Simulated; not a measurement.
Reactions of Cl₂GeH₄Si, SMILES `Cl[SiH](Cl)[GeH3]`.

Program: an electronic-structure code. Geometries: PBE0-D4/def2-TZVP. ΔE: electronic, gas phase. CBS: MP2 limit from def2 TZ/QZ plus the TZ coupled-cluster correction, frozen cores. def2 core potentials past Kr. For Ge, Mo outer-core shells are correlated without core-valence functions, which leaves a few kJ/mol of doubt a bond. Scalar relativity is left out up to krypton. Each species was taken in one conformer, which may not be the lowest.

**Question.** Order these by ΔE at CCSD(T)/CBS, lowest first. (Estimate.)
A. `Cl[SiH](Cl)[GeH3]` + `N[SiH2][O][GeH3]` → `Cl[SiH](Cl)[O][GeH3]` + `N[SiH2][GeH3]`
B. `Cl[SiH](Cl)[GeH3]` + `F[SiH](F)S[SiH2]Cl` → `F[SiH](F)[SiH](Cl)Cl` + `Cl[SiH2][S][GeH3]`
C. `Cl[SiH](Cl)[GeH3]` + `[O]=[Mo]([OH])([OH])([OH])[Cl]` → `O[SiH](Cl)[GeH3]` + `[O]=[Mo]([OH])([OH])([Cl])[Cl]`
D. `Cl[SiH](Cl)[GeH3]` + `C=CC(C)C` → `C[SiH](Cl)[GeH3]` + `C=CC(C)Cl`
E. `Cl[SiH](Cl)[GeH3]` + `BC([SiH3])C#C` → `C#C[SiH](Cl)Cl` + `B[CH]([SiH3])[GeH3]`

**Answer.** E (-12.2 kcal/mol), C (-7.1 kcal/mol), A (-1.9 kcal/mol), B (+13.0 kcal/mol), D (+24.3 kcal/mol).

Largest T1 diagnostic: 0.024, for `[O]=[Mo]([OH])([OH])([OH])[Cl]`.

Wall-clock times of runs on species here: PBE0-D4/def2-TZVP vibrational analysis (9 runs), 1.7 to 4.8 min each. They ran on 2 to 4 threads of various AMD EPYC, Arm Neoverse and Intel Xeon processors (where recorded). Some shared hosts; development build.
